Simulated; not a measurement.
Harmonic frequencies (cm⁻¹) at PBE0-D4/def2-TZVP from the program: 40, 69, 135, 253, 310, 344, 362, 423, 550, 638, 675, 729, 754, 868, 913, 953, 959, 986, 1078, 1398, 1415, 1628, 1635, 2189, 2222, 2238, 3652, 3659, 3750, 3762.

Each molecule was computed in one conformer, which needn't be the lowest.

(1) Which molecule is it?
A. `NB(N)O[SiH3]`
B. `CCB(S)S`
C. `CCB(O)S`
D. `F[Si](F)(F)B([Si](F)(F)F)[Si](F)(F)F`

Answers

(1) A.

Wall-clock times of runs on species here: PBE0-D4/def2-TZVP vibrational analysis (4 runs), 2.1 to 3.5 min each. They ran on 4 threads of AMD EPYC 7R13 or Arm Neoverse V1, plus one NVIDIA H100 GPU for one of the runs. Shared hosts and GPUs; development build.
